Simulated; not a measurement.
Relaxations of different proposals for one formula. [TeH3]+. Multiplicity 1 throughout.

Calculation: PBE/def2-TZVP with def2 ECPs, restricted as run.

```csv
,start,first stationary point,final structure,point group,ΔE (kcal/mol)
A,"pyramidal, angles summing to 284°",minimum,"same bonds, pyramidal, angles summing to 272°",C3v,0.0
B,trigonal planar,first-order saddle (D3h; trigonal planar; against the end: sorted bond angles differing by up to 29°),"same bonds, pyramidal, angles summing to 272°",C3v,0.0
C,T-shaped,first-order saddle (D3h; trigonal planar; against the end: sorted bond angles differing by up to 29°),"same bonds, pyramidal, angles summing to 272°",C3v,0.0
```

A symmetric start tends to keep its symmetry and may stop on a saddle point; such points were followed down their imaginary modes. ΔE is the electronic energy of the final structure above the lowest one found. Bonds are judged by distance (1.2 times the sum of covalent radii, 1.32 for bridging hydrogen, 1.5 where pieces are held stiffly; atoms across a flat four-ring of two O, N, S or halogen bridges, and doubly bridged s-block atoms, are not joined). A few starts can't show that the lowest structure is among them.
